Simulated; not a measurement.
Relaxation of CH₄AlClF₂ (9 atoms, charge 0, multiplicity 1), to a largest force component of 0.03 eV/Å in at most 50 steps.

All numbers below come from RKS PBE-D4/def2-SVP.

```xyz
9
Properties=species:S:1:pos:R:3
Al -0.031 0.221 -0.010
Cl -0.015 0.425 2.184
F 1.479 0.366 -0.720
C -1.702 0.097 -0.979
H -2.250 -0.809 -0.647
H -2.347 0.975 -0.769
H -1.540 0.030 -2.072
F 0.104 -2.503 0.900
H 0.126 -2.099 1.743
```

Question: Where does it end, and by what steps?

Answer: The forces met the threshold. The force dipped under the threshold on the way, but the program's further checks kept it going. After 21 steps the energy has fallen by 0.513 eV; F8 moved furthest, 0.62 Å. Joined: Al1–F8.

| step | energy less start (eV) | largest force component (eV/Å) | accepted |
| --- | --- | --- | --- |
| 0 | 0.0000 | 0.928 | yes |
| 1 | -0.1736 | 0.444 | yes |
| 2 | -0.3520 | 0.522 | yes |
| 3 | -0.4363 | 0.663 | yes |
| 4 | -0.4829 | 0.337 | yes |
| 5 | -0.4962 | 0.149 | yes |
| 6 | -0.5044 | 0.096 | yes |
| 7 | -0.5061 | 0.112 | yes |
| 8 | -0.5070 | 0.189 | yes |
| 9 | -0.5082 | 0.094 | yes |
| 10 | -0.5105 | 0.058 | yes |
| 11 | -0.5081 | 0.215 | no |
| 12 | -0.5113 | 0.034 | yes |
| 13 | -0.5111 | 0.167 | no |
| 14 | -0.5106 | 0.162 | no |
| 15 | -0.5117 | 0.030 | yes |
| 16 | -0.5123 | 0.026 | yes |
| 17 | -0.5117 | 0.177 | no |
| 18 | -0.5129 | 0.025 | yes |
| 19 | -0.5131 | 0.053 | yes |
| 20 | -0.5133 | 0.042 | yes |
| 21 | -0.5134 | 0.026 | yes |

```xyz
9
Properties=species:S:1:pos:R:3
Al -0.072 -0.116 0.094
Cl -0.164 0.011 2.306
F 1.418 0.387 -0.496
C -1.713 0.013 -0.926
H -2.553 -0.522 -0.436
H -2.014 1.076 -1.039
H -1.583 -0.404 -1.947
F 0.278 -2.021 0.559
H 0.225 -1.720 1.514
```

The run took 40 s on 2 threads of Arm Neoverse V1, on a shared host, peak memory 0.15 GiB.
